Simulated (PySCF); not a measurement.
CH8FN3Si, SMILES FC[Si](N)(N)N.

Geometry optimised at B3LYP-D3(BJ)/def2-SVP. This is a generated structure with no PubChem entry under its InChIKey; it may be hypothetical. Other conformers were not sampled.

Two levels are set side by side: TDA-PBE/def2-SVPD (PySCF) and TDA-M06-2X/def2-SVPD (PySCF). Vertical, same geometry. The lowest singlet is HOMO→LUMO 99 % with PBE and HOMO→LUMO 75 % with the other functional; states are paired by order. Differences are taken from unrounded values.

```json
[
 {"quantity": "lowest singlet excitation (eV)", "TDA-M06-2X": "6.64", "TDA-PBE": "5.42", "TDA-PBE minus TDA-M06-2X": "-1.22"},
 {"quantity": "lowest triplet excitation (TDA) (eV)", "TDA-M06-2X": "6.42", "TDA-PBE": "5.28", "TDA-PBE minus TDA-M06-2X": "-1.15"}
]
```

Functionals without exact exchange tend to place singlet excitations lower, as here. Differences between two approximate levels are no errors against the true value.

Rough cost on one machine, each run with all the roots and properties that it gave: TDA-M06-2X against TDA-PBE about 10 times.
